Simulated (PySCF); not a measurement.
GaMe2(malonaldehydate), C₅H₉GaO₂.
Structure used (PBE0-D3(BJ)/def2-SVP), in Å, numbered top down from 1:
```
atom  x, y, z in Å
Ga1    0.716   -0.010    0.502
C2     0.323   -0.059    2.422
H3    -0.756    0.054    2.601
H4     0.846    0.748    2.958
H5     0.645   -1.017    2.859
C6     2.410    0.001   -0.485
H7     2.228   -0.097   -1.566
H8     3.061   -0.828   -0.168
H9     2.955    0.942   -0.314
O10   -0.399    1.429   -0.279
C11   -1.428    1.260   -0.988
C12   -1.988    0.042   -1.386
C13   -1.445   -1.199   -1.032
O14   -0.418   -1.407   -0.330
H15   -1.931    2.186   -1.327
H16   -2.886    0.059   -2.003
H17   -1.961   -2.104   -1.404
```

Probes without a nucleus sit at each ring's centroid and 1 Å off its mean plane on both sides; NICS is minus the shielding there, NICSzz its component along the normal. Level: GIAO B3LYP/pcSseg-1 (pcSseg-2 on Ga) (PySCF, non-relativistic, gas phase) on the PBE0-D3(BJ)/def2-SVP geometry, one conformer. Spin–orbit coupling is left out although an atom past zinc is present.

Ring bond lengths (Å): Ga1–O10 1.981, O10–C11 1.262, C11–C12 1.399, C12–C13 1.399, C13–O14 1.261, O14–Ga1 1.983.

Give the NICS values of each ring in ppm.

```csv
ring,type,NICS(0),"NICS(1), two faces","NICS(1)zz, two faces",rms pucker (Å),"centre to ring atoms, mean (Å)"
Ga1–O10–C11–C12–C13–O14,6-membered ring with Ga and 2 O,3.9,0.8 / 0.8,5.7 / 5.7,0.01,1.53
```

What can be read from them?

- Ga1–O10–C11–C12–C13–O14: mean NICS(1)zz 5.7 ppm, deshielded. Ga1 has four or more neighbours; no verdict on aromaticity is drawn.

At the second NICS(1) probe listed for ring Ga1–O10–C11–C12–C13–O14, 1 Å off the ring, what do the in-plane components average?

The isotropic value is a third of the trace: (3 × 0.8 − (5.7))/2 = -1.6 ppm.

Give the inner angles of the rings.

- Ga1–O10–C11–C12–C13–O14: Ga1 91.4°, O10 125.7°, C11 127.1°, C12 123.0°, C13 127.1°, O14 125.7°; sum 720.0° against 720° for a flat convex ring.

What are the shieldings of the ring atoms and their hydrogens in the same run (means over atoms taken as equivalent)?

```csv
atoms,environment,σ isotropic (ppm),"principal values of the symmetric part, first atom (ppm)"
Ga1,gallium bonded to 2 C and 2 O,1384.0,"1128.4, 1182.5, 1841.2"
O10 (×2),oxygen bonded to C and Ga,-11.1,"-215.3, -150.8, 334.8"
C11 (×2),"carbon bonded to C, O and H",-9.6,"-108.9, -18.8, 99.1"
C12,carbon bonded to 2 C and H,72.6,"-42.0, 122.1, 137.6"
H15 (×2),hydrogen on carbon,23.37,"20.2, 24.5, 25.4"
H16,hydrogen on carbon,26.32,"25.4, 26.0, 27.5"
```

How do the values depend on the level or the medium?

```csv
level,"NICS(0), Ga1–O10–C11–C12–C13–O14","mean NICS(1)zz, Ga1–O10–C11–C12–C13–O14"
"B3LYP/pcSseg-1 (pcSseg-2 on Ga), gas",3.9,5.7
"PBE/pcSseg-1 (pcSseg-2 on Ga), gas",4.2,6.3
"PBE0/pcSseg-1 (pcSseg-2 on Ga), gas",3.8,5.7
```

The geometry is the same throughout.

Wall times with 17 atoms in the input: B3LYP/pcSseg-1 Ga:pcSseg-2 NMR shielding, 1.8 min; PBE/pcSseg-1 Ga:pcSseg-2 NMR shielding, 2.5 min; PBE0/pcSseg-1 Ga:pcSseg-2 NMR shielding, 2.6 min. They ran on one thread of Intel Xeon at 2.5 GHz. Each time covers all that its run computed. The hosts were shared with other jobs.
